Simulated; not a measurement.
Q: The mean radii <r> (bohr) of the occupied orbitals of an atom or ion are listed with their occupations. All-electron calculation, Dirac Kohn-Sham, BLYP, spin-unpolarised, spherical densities, finite nucleus; Fermi nuclear charge, rms radius of each element as measured or else 0.836 A^(1/3) + 0.57 fm. Program: a radial shooting solver on a logarithmic mesh with Libxc functionals.

orbital  occ.      <r>
1s1/2       2  0.01220
2s1/2       2  0.05032
2p1/2       2  0.04024
2p3/2       4  0.05148
3s1/2       2   0.1315
3p1/2       2   0.1229
3p3/2       4   0.1430
3d3/2       4   0.1227
3d5/2       6   0.1285
4s1/2       2   0.2839
4p1/2       2   0.2808
4p3/2       4   0.3193
4d3/2       4   0.3133
4d5/2       6   0.3243
4f5/2       6   0.3076
4f7/2       8   0.3129
5s1/2       2   0.5786
5p1/2       2   0.5963
5p3/2       4   0.6775
5d3/2       4   0.7428
5d5/2       6   0.7708
6s1/2       2    1.281
6p1/2       2    1.432
6p3/2       4    1.717
5f5/2       6    1.139
5f7/2       5    1.188
7s1/2       1    3.552
7d3/2       1    12.31

Name the element and its charge. Open shells, if any, fill j = l - 1/2 first.

A: Z = 99, einsteinium, charge 0: Es in [Rn] 5f11 7s1 7d1. The 1s radius gives Z: for a bare nucleus <r> = (2 gamma + 1)/(2Z) with gamma = sqrt(1 - (Z/c)^2), 0.01203 bohr for Z = 99, and screening makes it slightly larger (0.01220 here). The occupations add up to 99, and the charge is Z minus that.

Time and hardware: the run behind this took 0.67 s of wall time on one thread (processor not recorded).
